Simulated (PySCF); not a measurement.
GeEtMe3, C₅H₁₄Ge.
InChI=1S/C5H14Ge/c1-5-6(2,3)4/h5H2,1-4H3

The closed-shell ground state was solved at several levels (PySCF, density fitting, gas phase). Isolated species at its PBE0-D3(BJ)/def2-SVP geometry, gas phase. The calculation is non-relativistic and has no spin–orbit coupling, an omission that weighs most on germanium.

```csv
level,basis functions,total energy (Eh),HOMO (eV),LUMO (eV),gap (eV),dipole (D)
PBE0/pcSseg-1 (pcSseg-2 on Ge),218,-2275.4915,-7.61,1.07,8.68,0.06
PBE0/def2-SVPD,250,-2275.0847,-7.63,0.44,8.07,0.09
PBE/pcSseg-1 (pcSseg-2 on Ge),218,-2275.4000,-6.38,0.28,6.66,0.06
B3LYP/pcSseg-1 (pcSseg-2 on Ge),218,-2276.0683,-7.40,0.75,8.15,0.07
```

Problem. What might PBE/pcJ-1 (pcSseg-1 on Ge) (316 basis functions) give for the same quantities?

Solution. Total energy -2275.1851 Eh, HOMO -6.43 eV, LUMO 0.27 eV, gap 6.70 eV, dipole 0.08 D.

Problem. Over all these levels, which gives the widest orbital gap and which the narrowest?

Solution. PBE0/pcSseg-1 (pcSseg-2 on Ge) (global hybrid, 25 % exact exchange) has the widest, 8.68 eV, and PBE/pcSseg-1 (pcSseg-2 on Ge) (GGA) the narrowest, 6.66 eV. The two share the basis. From the narrowest to the widest the HOMO moves by -1.23 eV and the LUMO by +0.79 eV.

Problem. In the pcSseg-1 (pcSseg-2 on Ge) basis, how does the gap go with the fixed share of exact exchange?

Solution. PBE (0 %) 6.66 eV; B3LYP (20 %) 8.15 eV; PBE0 (25 %) 8.68 eV. Each rise in the share widens the gap here.

Problem. How far do the dipole and the HOMO energy spread over the levels?

Solution. The dipole runs from 0.06 to 0.09 D (mean 0.07 D) and the HOMO from -7.63 to -6.38 eV.

Wall time of the runs with 20 atoms in the input: B3LYP/pcSseg-1 Ge:pcSseg-2 NMR shielding, 36 s; PBE0/pcSseg-1 Ge:pcSseg-2 NMR shielding, 48 s; PBE/pcSseg-1 Ge:pcSseg-2 NMR shielding, 54 s; PBE/pcJ-1 Ge:pcSseg-1 indirect spin-spin coupling, 69 s; TDDFT PBE0/def2-SVPD, 71 s. They ran on one thread of Intel Xeon at 2.8 GHz. The times give a sense of scale, and aren't a controlled comparison. The hosts were shared with other jobs, which can slow a run.
